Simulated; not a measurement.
Values are calculated unless marked as measured or tabulated.
Pa II, configuration [Rn] 5f2 7s2.

Level of theory: Dirac Kohn-Sham, PBE, spin-unpolarised, spherical densities, point nucleus; open shells fill j = l - 1/2 first (a radial shooting solver on a logarithmic mesh with Libxc functionals).

Energy parts (Ry):
| part | energy |
|---|---|
| total | -54603.6774 |
| kinetic | 66619.9748 |
| electron-nucleus | -140648.6106 |
| Hartree | 20362.8126 |
| exchange-correlation | -937.8542 |

Orbitals (lengths in bohr, moments of r in powers of bohr):
orbital,occ.,eigenvalue (Ry),<1/r>,<r>
1s1/2,2,-8290.706,120.7,0.01386
2s1/2,2,-1542.252,30.41,0.05744
2p1/2,2,-1486.228,30.30,0.04660
2p3/2,4,-1219.604,22.50,0.05670
3s1/2,2,-388.1431,11.07,0.1495
3p1/2,2,-362.7780,10.96,0.1406
3p3/2,4,-301.5226,8.902,0.1588
3d3/2,4,-261.3640,8.805,0.1370
3d5/2,6,-248.8721,8.386,0.1424
4s1/2,2,-98.51483,4.739,0.3256
4p1/2,2,-87.14240,4.624,0.3242
4p3/2,4,-71.26486,3.916,0.3605
4d3/2,4,-53.15373,3.735,0.3579
4d5/2,6,-50.22683,3.588,0.3688
4f5/2,6,-26.45032,3.315,0.3597
4f7/2,8,-25.69591,3.260,0.3651
5s1/2,2,-22.06593,2.090,0.6827
5p1/2,2,-17.70286,1.976,0.7118
5p3/2,4,-14.01181,1.716,0.7911
5d3/2,4,-7.64863,1.490,0.8919
5d5/2,6,-7.10508,1.436,0.9204
5f5/2,2,-0.70980,0.8756,1.541
5f7/2,0,-0.65723,0.8510,1.589
6s1/2,2,-3.86500,0.8798,1.511
6p1/2,2,-2.61743,0.7775,1.691
6p3/2,4,-2.01178,0.6712,1.920
7s1/2,2,-0.71429,0.3342,3.767

The highest occupied level is 5f5/2 at -9.657 eV. The density falls to 0.001 e/bohr^3 at r = 5.03 bohr. For comparison, the ionisation energy in NIST's Atomic Spectra Database is 11.9 eV (semi-empirical). In exact Kohn-Sham theory the highest level is minus the ionisation energy, but local and semilocal functionals leave it too shallow, through self-interaction and a potential that decays too fast; potentials with the right tail come closer. Summed over all electrons, <r^2> = 85.32 bohr^2, which gives a Langevin (diamagnetic) susceptibility term of -67.6 x 10^-6 cm^3/mol.

Beside tabulated values, note that spin-unpolarised runs miss the spin-polarisation part of the exchange energy of open shells.

The calculation behind this needed 0.24 s (wall time) on one thread (processor not recorded).
